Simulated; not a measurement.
C₇H₁₅, charge +1, singlet, geometry from GFN2-xTB (a state made from the parent by changing its charge); CCSD(T)/STO-3G.

The program was given this input:
Input:
```yaml
crystal:
  periodic: [false, false, false]
  atoms:
    - {symbol: C, position_ang: [2.93156522, -0.83185398, 1.01251503]}
    - {symbol: C, position_ang: [2.26884879, -0.23197949, -0.22489469]}
    - {symbol: C, position_ang: [1.25953278, 0.76974812, 0.00572995]}
    - {symbol: C, position_ang: [0.10591442, 0.97337014, -0.80886193]}
    - {symbol: C, position_ang: [-0.86202049, 0.07167935, 0.05920992]}
    - {symbol: C, position_ang: [-2.28172790, 0.22066413, -0.50761965]}
    - {symbol: C, position_ang: [-3.22209799, -0.67730605, 0.28378155]}
    - {symbol: H, position_ang: [2.23150466, -1.48014098, 1.53368996]}
    - {symbol: H, position_ang: [3.26479907, -0.05936472, 1.70019209]}
    - {symbol: H, position_ang: [3.79191162, -1.42769989, 0.72414742]}
    - {symbol: H, position_ang: [1.95620691, -0.99491178, -0.94376323]}
    - {symbol: H, position_ang: [3.04338467, 0.36171671, -0.75153622]}
    - {symbol: H, position_ang: [1.35630032, 1.36849555, 0.90753640]}
    - {symbol: H, position_ang: [-0.28779027, 1.98725508, -0.80767628]}
    - {symbol: H, position_ang: [0.16535363, 0.56456679, -1.81506205]}
    - {symbol: H, position_ang: [-0.86628763, 0.38496040, 1.10352167]}
    - {symbol: H, position_ang: [-0.55349450, -0.97140043, 0.00011014]}
    - {symbol: H, position_ang: [-2.60603454, 1.25815471, -0.42992019]}
    - {symbol: H, position_ang: [-2.28933410, -0.06544629, -1.55940417]}
    - {symbol: H, position_ang: [-3.25016264, -0.39503852, 1.33289034]}
    - {symbol: H, position_ang: [-4.22584045, -0.57545062, -0.12235013]}
    - {symbol: H, position_ang: [-2.93060553, -1.72162958, 0.20846343]}
basis:
  gaussian:
    orbitals: STO-3G
total_charge: 1
magnetization: {spin_polarized: false}
correlation: {method: ccsd_t}
```

It wrote (shortened):

```
Functional definition: HF
709 factors; integrals over basis functions are off by at most 4.2e-5 eV
mean field evaluation 1: about -7354.5616 eV, gradient 2.1e1 eV
mean field evaluation 2: about -7355.0151 eV, gradient 2.1e1 eV
mean field evaluation 4: about -7356.6550 eV, gradient 2.0e0 eV
mean field evaluation 8: about -7356.6692 eV, gradient 2.2e-2 eV
mean field evaluation 16: about -7356.2388 eV, gradient 3.3e-1 eV
mean field -7356.66919120 eV, -270.3526062470 hartree, gradient 2.5e-6 eV, S^2 0.000000; 0 other end points of the search recorded, 0 dependent functions left out
7 core orbitals not correlated
reference -7356.66919120 eV, -270.3526062470 hartree; 21, 21 occupied and 22, 22 virtual orbitals, 709 factors
second order -9.81933304 eV of doubles, -0.00000000 eV of singles
cycle   1  -11.82214473 eV  change    -2.0e0 eV  update   1.1e-1
cycle   2  -12.68790446 eV  change   -8.7e-1 eV  update   4.0e-2
cycle   3  -12.82546894 eV  change   -1.4e-1 eV  update   1.7e-2
cycle   4  -12.84384647 eV  change   -1.8e-2 eV  update   6.0e-3
cycle   5  -12.84046873 eV  change    3.4e-3 eV  update   3.1e-3
cycle   6  -12.83821864 eV  change    2.3e-3 eV  update   1.3e-3
cycle   7  -12.83722734 eV  change    9.9e-4 eV  update   5.6e-4
cycle   8  -12.83696527 eV  change    2.6e-4 eV  update   2.2e-4
cycle   9  -12.83699635 eV  change   -3.1e-5 eV  update   8.9e-5
cycle  10  -12.83706314 eV  change   -6.7e-5 eV  update   3.9e-5
cycle  11  -12.83708120 eV  change   -1.8e-5 eV  update   1.6e-5
perturbative correction -0.14370646 eV, -0.0052811149 hartree
Total energy: -7369.64997886 eV, -270.8296413948 hartree
```
